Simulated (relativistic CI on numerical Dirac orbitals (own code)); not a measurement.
**Ions with 58 electrons, Cf⁴⁰⁺ to Lr⁴⁵⁺**

Method of calculation: Dirac-Coulomb-Breit CI, separate exchange-only KLI orbitals for each configuration, model QED (radiative potential, 1s self-energy scaled to tabulated hydrogen-like ionisation energies), unscaled Slater integrals (own radial code, finite nucleus).

CI space (outside the closed core [Kr] 4d10): 4f10 5s2, 4f12, 4f4 5s2 5p6, 4f11 5s, 4f11 6s. The list is cut by size and lacks configurations that can hold low levels.

Energies above each ion's lowest level, in cm⁻¹. Levels are followed by their leading LS label, which can pass from one level to another where the coupling changes.

```tsv
Ion	4f12 3H_6	4f12 3F_4	4f12 1D_2	4f12 3H_5	4f12 1G_4	4f12 3P_0	4f12 3F_3
Cf⁴⁰⁺	0.0	15383.3	68287.6	133766.0	151873.7	153989.1	156657.8
Es⁴¹⁺	?	?	?	?	?	?	?
Fm⁴²⁺	0.0	15785.3	71125.1	151950.7	170834.3	160956.8	175796.6
Md⁴³⁺	0.0	15987.9	72536.2	161683.4	180953.5	164428.6	186009.2
No⁴⁴⁺	0.0	16191.9	73943.3	171859.5	191515.3	167893.5	196667.4
Lr⁴⁵⁺	0.0	16397.5	75347.3	182492.2	202532.9	171352.0	207784.2
```

Fill in the row of Es⁴¹⁺.

4f12 3H_6 0.0, 4f12 3F_4 15583.9, 4f12 1D_2 69709.1, 4f12 3H_5 142648.8, 4f12 1G_4 161145.0, 4f12 3P_0 157477.1, 4f12 3F_3 166016.7 (cm⁻¹).

The lowest level keeps the configuration 4f12 and J = 6 throughout.

Between Z = 100 and 103 the energy of 4f12 3F_4 follows a local power law Z^1.3. For orientation: electrostatic splittings inside a shell grow about linearly with the screened charge, excitations that change n as its square, and fine structure as its fourth power; written in Z itself the exponents are larger, since the screened charge grows faster in proportion.

Timing: 6 timed runs behind this needed 0.59 to 0.67 s of wall time each (median 0.62 s), on one thread of AMD EPYC 7R43 (Zen 3). The hosts were shared with other jobs.
